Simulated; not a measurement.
Calculated with an electronic-structure code (gas phase, PBE0-D4/def2-TZVP geometries, no zero-point term in ΔE). CCSD(T)/CBS adds triple-zeta CCSD(T) − MP2 to the extrapolated MP2 energy (def2 sets, frozen cores). Functionals use def2-TZVPP. B3LYP here is the variant with VWN-RPA as its local correlation; programs differ in this. For Se outer-core shells are correlated without core-valence functions, which leaves a few kJ/mol of doubt a bond. Scalar relativity is left out up to krypton. Each species was taken in one conformer, which may not be the lowest.

Reaction (formal exchange of groups at the Al–C bond): `[CH3][AlH][CH2]CCl` + `CC(=N)[SeH]` → `[CH3][AlH][C](=N)[SeH]` + `CCCCl`

| level | ΔE (kJ/mol) | difference from CCSD(T)/CBS |
| --- | --- | --- |
| r2SCAN-D4 | 9.9 | 5.3 |
| PBE0-D4 | 9.7 | 5.1 |
| ωB97X-V | 8.7 | 4.1 |
| B2PLYP | 6.6 | 2.0 |
| PBE | 9.3 | 4.7 |
| r2SCAN | 10.1 | 5.5 |
| B3LYP | 8.0 | 3.4 |
| HF/def2-TZVPP | 8.3 | 3.7 |
| CCSD(T)/def2-TZVPP | 4.1 | -0.5 |
| CCSD/CBS(def2) | 5.8 | 1.2 |
| CCSD(T)/CBS | 4.6 | 0 |

Largest T1 diagnostic among the species: 0.012.

CCSD(T)/CBS has its own doubt, a few kJ/mol and more with outer-core shells, so smaller differences from it don't rank the levels.

Wall-clock times of runs on species here (9 to 13 atoms): PBE0-D4/def2-TZVPP single point (4 runs), 1.5 to 4.2 s each; CCSD(T)/def2-TZVPP single point (4 runs), 78 s to 7.6 min each. They ran on 2 to 4 threads of various AMD EPYC and Arm Neoverse processors. The hosts were shared with other jobs. The program was a development build.
